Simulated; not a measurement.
Reaction (cleavage of the Al–Al bond): `[CH3][Al]([AlH2])[SiH3]` + `CCN` → `CC[NH][AlH2]` + `[CH3][AlH][SiH3]`

Gas-phase electronic energies from the program, PBE0-D4/def2-TZVP geometries. CBS: MP2 limit from def2 TZ/QZ plus the TZ coupled-cluster correction, frozen cores. DFT in def2-TZVPP. Each species was taken in one conformer, which may not be the lowest.

| level | ΔE (eV) |
| --- | --- |
| r2SCAN-D4 | -1.00 |
| ωB97X-V | -1.00 |
| B2PLYP | -1.06 |
| r2SCAN | -1.00 |

(1) What does CCSD(T)/CBS give? (An estimate is asked.)

Largest T1 diagnostic among the species: 0.012.

Results:

(1) The calculation gave: -1.00 eV. The listed levels differ from it by 0.00, 0.00, -0.06, 0.00 eV.

CCSD(T)/CBS has its own doubt, a few kJ/mol and more with outer-core shells, so smaller differences from it don't rank the levels.

Wall times of runs on species here: PBE0-D4/def2-TZVP vibrational analysis (3 runs), 47 s to 3.7 min each. They ran on 2 threads of Arm Neoverse V1 (where recorded). Some shared hosts; development build.
